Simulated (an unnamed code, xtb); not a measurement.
# C3H4FGeNS: which of two isomers lies lower

We compare I, `Fc1n[c]([GeH3])cs1`, a singlet, with II, `Fc1nc[c]([GeH3])s1`, a singlet. Both are isolated molecules in the gas phase, relaxed with PBE0-D3(BJ)/def2-SVP.

Energies in hartree; the thermal terms are from GFN2-xTB frequencies at re-optimised GFN2-xTB minima (ideal gas, soft modes damped towards free rotors, one conformer each, 298.15 K, 1 atm) and include the zero-point energy:

|  | I | II |
| --- | --- | --- |
| E, CCSD(T)/def2-SVP | −2743.243576 | −2743.246912 |
| E, MP2/def2-SVP | −2743.171634 | −2743.175089 |
| E, MP2/def2-TZVPP | −2744.146628 | −2744.150140 |
| zero-point energy | 0.058014 | 0.058335 |
| H(298 K) − E | 0.066900 | 0.067175 |
| G(298 K) − E | 0.024059 | 0.024494 |

**Question.** Correct the CCSD(T) difference for the basis set by the MP2 change, then work out ΔE, ΔE₀, ΔH and ΔG for I → II in kcal/mol (1 Eh = 627.51 kcal/mol) and the equilibrium ratio [II]/[I].

**Answer.** 1. Differences II − I: CCSD(T) −0.003336, MP2 in the small set −0.003455, MP2 in the large set −0.003512 Eh.
2. ΔE = −0.003336 + (−0.003512 − (−0.003455)) = −0.003393 Eh = −2.13 kcal/mol.
3. ΔE₀ = ΔE + ΔZPE = −0.003393 + (+0.000321) Eh = −1.93 kcal/mol.
4. ΔH = ΔE + (+0.000275) Eh = −1.96 kcal/mol.
5. ΔG = ΔE + (+0.000435) Eh = −1.86 kcal/mol, so ΔS = (ΔH − ΔG)/T = −1.4 J/(mol K).
6. kT = 0.9442 mEh, so K = [II]/[I] = exp(−ΔG/kT) = exp(+3.13) ≈ 23.

Structure II is favoured at this temperature. An error of 1 kcal/mol in ΔG would change K by a factor of 5.4. GFN2-xTB found them nearly level. Mirror images and further conformers aren't counted.

As drawn, both hold the same kinds of bond in the same numbers.

Other levels gave ΔE = +0.5 (GFN2-xTB); −0.9 (HF/STO-3G, GFN2-xTB geometries); −2.7 (r2SCAN-D4/def2-SVP, GFN2-xTB geometries); −2.2 (PBE0-D3(BJ)/def2-SVP); −2.6 (HF/def2-SVP); −2.2 (MP2/def2-SVP); −2.1 (CCSD(T)/def2-SVP) kcal/mol. The correlated steps freeze 19 core orbitals; the filled d shell of Ge is correlated, in a basis made for valence electrons. Programs: unnamed code, xtb 6.7.1.

Wall time of the runs with 11 atoms in the input: unnamed code (10 runs), 3.3 s to 2.5 min each. They ran on 2 threads of Intel Xeon at 2.5 GHz (Skylake/Cascade Lake). The times give a sense of scale. The hosts were shared, so the times are rough. The unnamed code was a development build.
